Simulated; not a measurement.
Values are calculated unless marked as measured or tabulated.
Pu I, 94 electrons, occupied as [Rn] 5f6 7s2. Code: a radial shooting solver on a logarithmic mesh with Libxc functionals. Model: scalar-relativistic Kohn-Sham, BLYP, spin-polarised, spherical densities, point nucleus; open shells are filled with parallel spins first (spin-orbit coupling, left out, can overturn this in heavy ions).

Normalised radial functions P(r) = r R(r), r in bohr:

```
   r/bohr * 6p down, o 7s up, + 5f up (the largest magnitude, 0.897, reaches the edge; | marks zero, & curves that meet)
 0.001934                             &o
  0.00315                             &o
 0.005091                             +&
 0.008294                             +o*
   0.0134                             &  *
  0.02184                            o+   *
  0.03557                           o +   *
  0.05749                             &+
  0.09365                       *     | o +
   0.1513                           * o         +
   0.2465                         o   |        *   +
   0.3984                           * | +o
   0.6491          +      *           |  o
    1.049  +                  o       |            *
    1.709          +                  o                         *
    2.762                     +       |           *  o
    4.499                          +  | *            o
     7.27                            +*    o
    11.84                             &o
```

6p down: eigenvalue -20.632 eV, 4 radial nodes at r = 0.0578, 0.164, 0.377, 0.851 bohr, <r> = 1.81 bohr, 90 % of the charge inside 2.63 bohr. 7s up: eigenvalue -3.863 eV, 6 radial nodes at r = 0.0148, 0.0610, 0.157, 0.343, 0.727, 1.69 bohr, <r> = 4.07 bohr, 90 % of the charge inside 6.03 bohr. 5f up: eigenvalue -2.627 eV, 1 radial node at r = 0.419 bohr, <r> = 1.41 bohr, 90 % of the charge inside 2.34 bohr.

Time and hardware: the calculation behind this took 0.41 s (wall time) on one thread (processor not recorded).
